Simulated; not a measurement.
The numbers below are computed, except where a source is named.
Cf LXXXVII, configuration [Ne] 3s2.

Code: a radial shooting solver on a logarithmic mesh with Libxc functionals. Model: Dirac Kohn-Sham, exchange-only PBE, spin-unpolarised, spherical densities, finite nucleus; Fermi nuclear charge, rms radius 5.84 fm (estimated from 0.836 A^(1/3) + 0.57 fm).

Energy parts (hartree):
part                   energy
total             -22159.0520
kinetic            30194.5255
electron-nucleus  -53536.5079
Hartree             1402.8161
exchange            -219.8858

Orbitals (lengths in bohr, moments of r in powers of bohr; r(max) is where P^2 peaks):
1s1/2: occ. 2; eigenvalue (hartree) -5299.883; r(max) 0.007210; <r> 0.01239; <r^4> 1.386e-07; small-component weight 1.48e-01
2s1/2: occ. 2; eigenvalue (hartree) -1267.102; r(max) 0.04370; <r> 0.05056; <r^4> 0.00001720; small-component weight 3.60e-02
2p1/2: occ. 2; eigenvalue (hartree) -1241.502; r(max) 0.03050; <r> 0.04046; <r^4> 9.512e-06; small-component weight 3.61e-02
2p3/2: occ. 4; eigenvalue (hartree) -1042.525; r(max) 0.04007; <r> 0.05117; <r^4> 0.00001966; small-component weight 3.00e-02
3s1/2: occ. 2; eigenvalue (hartree) -516.2879; r(max) 0.1190; <r> 0.1243; <r^4> 0.0004731; small-component weight 1.44e-02

The highest occupied level is 3s1/2 at -14048.9 eV. The density falls to 0.001 e/bohr^3 at r = 0.38 bohr. For comparison, the ionisation energy in NIST's Atomic Spectra Database is 14080 eV (theoretical). In exact Kohn-Sham theory the highest level is minus the ionisation energy, but local and semilocal functionals leave it too shallow, through self-interaction and a potential that decays too fast; potentials with the right tail come closer. The electron density at the nucleus is 1.018e+07 e/bohr^3. Summed over all electrons, <r^2> = 0.05918 bohr^2, which gives a Langevin (diamagnetic) susceptibility term of -0.0469 x 10^-6 cm^3/mol.

Timing: the calculation behind this took 0.04 s of wall time on one thread (processor not recorded).
